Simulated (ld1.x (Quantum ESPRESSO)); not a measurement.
**curium (Cm), RRKJ: configuration errors across variants**

Cm, norm-conserving RRKJ (Kleinman–Bylander form), made with ld1.x (Quantum ESPRESSO) 7.5 (PBEsol, fully relativistic). Core [Xe] 4f14 5d10, reference 5f7 6s2 6p6 6d1 7s2 7p0. Waves: 6p (bound): rc 2.85 bohr; 6d (bound): rc 3.40 bohr; 5f (bound): rc 0.90 bohr; 6s (bound): rc 1.90 bohr. Local part: the s channel. Core correction: none. rho0 = 0.005.

Open shells are filled in proportion to 2j + 1 (rel_dist='average').

Occupied shells without a wave of their own: 7s. They enter only through the test configuration that unscreens the potential.

All-electron excitation energies from the reference (eV): (1) 5f7 6s2 6p6 6d1 7s1 7p0 7.189; (2) 5f7 6s2 6p6 6d1 7s0 7p0 20.001; (3) 5f7 6s2 6p6 6d0 7s0 7p0 38.690; (4) 5f6 6s2 6p6 6d1 7s2 7p0 12.309; (5) 5f7 6s2 6p6 6d1 7s1.5 7p0 2.924; (6) 5f8 6s2 6p6 6d0 7s1 7p0 3.297; (7) 5f7 6s2 6p6 6d0 7s2 7p1 1.314.

For the base: The 7s level has no wave, so the channel is fitted at the deeper level alone: the likely source of the large errors.

On the changes marked as counting shells twice: ld1.x takes every shell without a wave as core, so the model core holds the marked electrons as well and exchange and correlation see them twice. This cancels in the reference configuration, but the file is broken for other ones, and its errors say nothing about a proper core correction.

7 further variants failed, have other tests or another functional or relativity, and are left out.

The file “base” misses its own reference levels by 0.6 eV. The file “wave 5f (bound): rc 0.90 bohr becomes 5f (bound): rc 1.08 bohr” misses its own reference levels by 0.6 eV. The file “core correction a·sin(br)/r model core inside 0.48 bohr (7s counted twice)” misses its own reference levels by 0.6 eV.

Errors AE − PS in meV (a dash: test not solved or not reliable):

| change | (1) | (2) | (3) | (4) | (5) | (6) | (7) | bound ghosts |
| --- | --- | --- | --- | --- | --- | --- | --- | --- |
| base | -778 | -1986 | -2607 | +139 | -344 | -590 | +68 | not determined |
| wave 5f (bound): rc 0.90 bohr becomes 5f (bound): rc 1.08 bohr | -778 | -1986 | -2606 | +143 | -344 | -587 | +68 | not determined |
| core correction a·sin(br)/r model core inside 0.48 bohr (7s counted twice) | -904 | -2539 | -3590 | +67 | -374 | -811 | +37 | not determined |

Problem. Give the same row for: local potential all-electron potential smoothed inside 3.20 bohr (lloc = -2).

Solution. +1126, +2801, +3701, -137, +501, +774, -188; bound ghosts: not determined.

Time and hardware: 4 timed runs behind this took 3.9 to 7.4 s of wall time each, on one thread (processor not recorded).
